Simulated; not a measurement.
Reactions of C2H7NOSn, SMILES `N=C(O)[CH2][SnH3]`.

Computed with an electronic-structure code on PBE0-D4/def2-TZVP structures; ΔE is electronic, products minus reactants. CCSD(T)/CBS is the MP2 limit (def2-TZVPP, def2-QZVPP) plus CCSD(T) − MP2 in def2-TZVPP, frozen cores. This one scheme is used for every species, atoms too. DFT in def2-TZVPP. B3LYP here is the variant with VWN-RPA as its local correlation; programs differ in this. Open shells (•) are unrestricted, without spin–orbit coupling. Spin–orbit coupling would lower the free atoms: a little for C, O; strongly for Sn. def2 core potentials past Kr. For Br, Sn outer-core shells are correlated without core-valence functions, so the limit isn't a true one: a few kJ/mol of doubt a bond, and 10 to 20 or more in all where bonds break to atoms. Scalar relativity is left out up to krypton. Each species was taken in one conformer, which may not be the lowest.

```json
{"reaction": "`N=C(O)[CH2][SnH3]` + `CSS` → `CS[S][SnH3]` + `CC(=N)O`", "B3LYP-D4 (kJ/mol)": "-80", "B2PLYP (kJ/mol)": "-78", "CCSD(T)/CBS(def2) (kJ/mol)": "-78"}
{"reaction": "`N=C(O)[CH2][SnH3]` + `OCS` → `SC[O][SnH3]` + `CC(=N)O`", "B3LYP-D4 (kJ/mol)": "-56", "B2PLYP (kJ/mol)": "-54", "CCSD(T)/CBS(def2) (kJ/mol)": "-52"}
{"reaction": "`N=C(O)[CH2][SnH3]` → 2 C• + 7 H• + N• + O• + Sn•", "B3LYP-D4 (kJ/mol)": "4189", "B2PLYP (kJ/mol)": "4136", "CCSD(T)/CBS(def2) (kJ/mol)": "4200"}
{"reaction": "`N=C(O)[CH2][SnH3]` + HBr → `N=C(O)CBr` + `[SnH4]`", "B3LYP-D4 (kJ/mol)": "46", "B2PLYP (kJ/mol)": "45", "CCSD(T)/CBS(def2) (kJ/mol)": "52"}
```

Largest T1 diagnostic: 0.014, for `SC[O][SnH3]`.

Wall-clock times of runs on species here (2 to 12 atoms): PBE0-D4/def2-TZVPP single point (9 runs), 0.5 to 3.8 s each; CCSD(T)/def2-TZVPP single point (9 runs), 0.89 s to 4 min each. They ran on 2 to 4 threads of various AMD EPYC, Arm Neoverse and Intel Xeon processors (where recorded). Some hosts were shared with other jobs. The program was a development build.
